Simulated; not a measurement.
Reactions of `BrB1BC1`.

Calculated with an electronic-structure code (gas phase, PBE0-D4/def2-TZVP geometries, no zero-point term in ΔE). CBS: MP2 limit from def2 TZ/QZ plus the TZ coupled-cluster correction, frozen cores. This one scheme is used for every species, atoms too. DFT in def2-TZVPP. Open shells (•) are unrestricted, without spin–orbit coupling. Spin–orbit coupling would lower the free atoms: a little for B, C; clearly for Br. Elements past krypton have def2 core potentials. Bonds to Br, I are less sure, by a few kJ/mol each and by 10 to 20 or more in all where they break to atoms, as the def2 sets lack core-valence functions. Scalar relativity is left out up to krypton. One conformer a species, not always the lowest. Close contacts that the SMILES don't draw, and that count in the energies: H···B 1.49 Å in `BrB1BC1`; H···B 1.43 Å in `IB1BC1`; H···B 1.43 Å in `B1BC1`; H···B 1.41 Å in `BrC1BB1`.

| reaction | CCSD(T)/CBS(def2) (kcal/mol) |
| --- | --- |
| `BrB1BC1` + H₂O → `OB1BC1` + HBr | -9.4 |
| `BrB1BC1` + NH₃ → `NB1BC1` + HBr | ? |
| `BrB1BC1` + HI → `IB1BC1` + HBr | 0.4 |
| `BrB1BC1` + H₂ → `B1BC1` + HBr | 9.2 |
| `BrB1BC1` + `[SiH3]S` → `[SiH3]SB1BC1` + HBr | 0.7 |
| `BrB1BC1` → `BrC1BB1` | ? |
| `BrB1BC1` + H–F → `FB1BC1` + HBr | -11.1 |
| `BrB1BC1` → 2 B• + Br• + C• + 3 H• | 596.9 |

(1) Fill in the missing values. (An estimate is asked.)

Largest T1 diagnostic: 0.014, for `[SiH3]SB1BC1`.

## Answers

(1) The calculation gave: `BrB1BC1` + NH₃ → `NB1BC1` + HBr: -6.7 kcal/mol; `BrB1BC1` → `BrC1BB1`: +28.8 kcal/mol.

Wall-clock times of runs on species here (2 to 11 atoms): PBE0-D4/def2-TZVPP single point (15 runs), 0.05 to 3.5 s each; CCSD(T)/def2-TZVPP single point (15 runs), 0.1 to 97 s each; PBE0-D4/def2-TZVP relaxation (15 runs), 0.15 to 54 s each; PBE0-D4/def2-TZVP vibrational analysis (15 runs), 0.15 s to 2.1 min each. They ran on 2 to 4 threads of various AMD EPYC and Arm Neoverse processors (where recorded). Some hosts were shared with other jobs. The program was a development build.
